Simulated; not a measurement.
Reaction (cleavage of the B–Si bond): `B[Si](B)(C)[SiH3]` + `[CH3][Al]([CH3])[NH2]` → `B[NH][Al]([CH3])[CH3]` + `B[SiH](C)[SiH3]`

Isolated molecules relaxed with PBE0-D4/def2-TZVP; ΔE leaves out vibrations. CCSD(T)/CBS adds triple-zeta CCSD(T) − MP2 to the extrapolated MP2 energy (def2 sets, frozen cores). DFT in def2-TZVPP. Each species was taken in one conformer, which may not be the lowest. Close contacts that the SMILES don't draw, and that count in the energies: H···B 1.31 Å in `B[Si](B)(C)[SiH3]`.

`B[Si](B)(C)[SiH3]`:

Z-matrix (Å, degrees):
```
Si
B 1 2.167
B 1 2.304 2 92.6
Si 1 2.347 2 53.8 3 -31.2
H 1 1.479 2 116.4 3 101.3
H 1 1.680 2 37.2 3 156.1
H 1 1.485 2 110.9 3 -131.6
H 2 1.200 1 113.4 3 -72.5
H 2 1.200 1 122.6 3 132.3
H 3 1.203 1 88.3 2 85.2
H 3 1.197 1 121.3 2 -151.7
C 4 1.875 1 112.9 2 -105.4
H 12 1.093 4 110.9 1 22.5
H 12 1.094 4 109.3 1 140.4
H 12 1.091 4 111.2 1 -99.6
```

`[CH3][Al]([CH3])[NH2]`:

Z-matrix (Å, degrees):
```
C
Al 1 1.954
H 1 1.093 2 112.8
H 1 1.095 2 111.0 3 120.7
H 1 1.095 2 111.3 3 -121.1
C 2 1.954 1 123.5 3 176.1
N 2 1.774 1 118.4 3 -3.4
H 6 1.094 2 111.9 1 33.9
H 6 1.095 2 110.8 1 -84.9
H 6 1.093 2 112.4 1 155.4
H 7 1.007 2 125.0 1 0.9
H 7 1.007 2 125.1 1 -179.5
```

`B[NH][Al]([CH3])[CH3]`:

Cartesian coordinates in Å:
```
B -1.152 -2.113 -0.642
N -0.340 -1.462 0.294
Al 0.213 0.264 0.196
C 1.342 0.924 1.644
C -0.346 1.330 -1.332
H -1.469 -3.263 -0.493
H -1.533 -1.504 -1.606
H -0.053 -2.025 1.084
H 0.921 1.831 2.090
H 2.334 1.201 1.269
H 1.487 0.196 2.447
H -1.436 1.422 -1.371
H 0.075 2.338 -1.307
H -0.044 0.861 -2.274
```

`B[SiH](C)[SiH3]`:

```xyz
13

B    -0.917    1.117   -1.449
Si   -0.290   -0.457   -0.412
C    -1.241   -0.877    1.156
Si    1.884    0.262    0.157
H    -0.607    1.258   -2.596
H    -1.513    2.014   -0.924
H    -0.100   -1.677   -1.251
H    -0.732   -1.654    1.730
H    -2.244   -1.237    0.915
H    -1.342    0.007    1.790
H     2.709    0.513   -1.055
H     1.836    1.515    0.960
H     2.556   -0.784    0.979
```

(1) Is it downhill or uphill in electronic energy at CCSD(T)/CBS, and by how much? (Estimate.)

(2) What do these levels give: PBE-D4, ωB97X-V, ωB97M-V, SCS-MP2/def2-TZVPP, MP2/def2-QZVPP, CCSD/CBS(def2)? (Estimate.)

Largest T1 diagnostic among the species: 0.013.

Answers

(1) Computed: Downhill: ΔE = -1.16 eV.

(2) The program gave: PBE-D4 -0.62, ωB97X-V -1.28, ωB97M-V -1.14, SCS-MP2/def2-TZVPP -1.37, MP2/def2-QZVPP -1.00, CCSD/CBS(def2) -1.38 eV.

In def2-TZVPP, CCSD(T) changes the Hartree–Fock value by +1.38 eV (the triples alone add +0.22 eV) and MP2 changes it by +1.56 eV. The D4 term adds +0.08 eV with B3LYP and +0.04 eV with PBE0; it sums over pairs of atoms, weighted by their polarisabilities, and B3LYP, whose exchange is more repulsive, gets the larger term.

B3LYP here is the variant with VWN-RPA as its local correlation; programs differ in this.

Wall times of runs on species here (12 to 15 atoms): PBE-D4/def2-TZVPP single point (4 runs), 2.1 to 4 s each; B97M-V/def2-TZVPP single point (3 runs), 7 to 11 s each; wB97X-V/def2-TZVPP single point (4 runs), 6.5 to 13 s each; MP2/def2-QZVPP single point (4 runs), 17 to 43 s each; PBE0-D4/def2-TZVP relaxation (4 runs), 26 to 86 s each; CCSD(T)/def2-TZVPP single point (4 runs), 86 s to 16 min each. They ran on 4 threads of Arm Neoverse V1 or Arm Neoverse V2 (where recorded). Some hosts were shared with other jobs. The program was a development build.
